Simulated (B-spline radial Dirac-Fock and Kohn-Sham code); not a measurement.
**X-ray emission lines of Rf⁺**

System: Rf⁺, [Rn] 5f14 6d1 7s2 (predicted ground configuration).

Level of theory: multi-electron Dirac-Fock with separately optimised hole states, Breit and Lamb-shift corrections added in first order; a radial atomic solver. A line energy is the difference of two single-hole energies; the list is a selection of electric-dipole transitions between resolved j subshells. The model has no electron correlation.

| line | energy (keV) | wavelength (Å) |
| --- | --- | --- |
| K-N3 | 155.220 | 0.079876 |
| K-N2 | 154.747 | 0.080121 |
| K-M3 | 150.768 | 0.082235 |
| K-M2 | 149.068 | 0.083173 |
| K-L3 | 133.928 | 0.092575 |
| K-L2 | 126.827 | 0.097759 |
| L1-O3 | 30.648 | 0.40454 |
| L2-O4 | 29.781 | 0.41633 |
| L1-N3 | 29.398 | 0.42175 |
| L1-N2 | 28.924 | 0.42865 |
| L2-N4 | 28.730 | 0.43154 |
| L2-N1 | 27.703 | 0.44754 |

Values without a named source are computed, but for edge energies of neutral atoms, which are taken from tables.
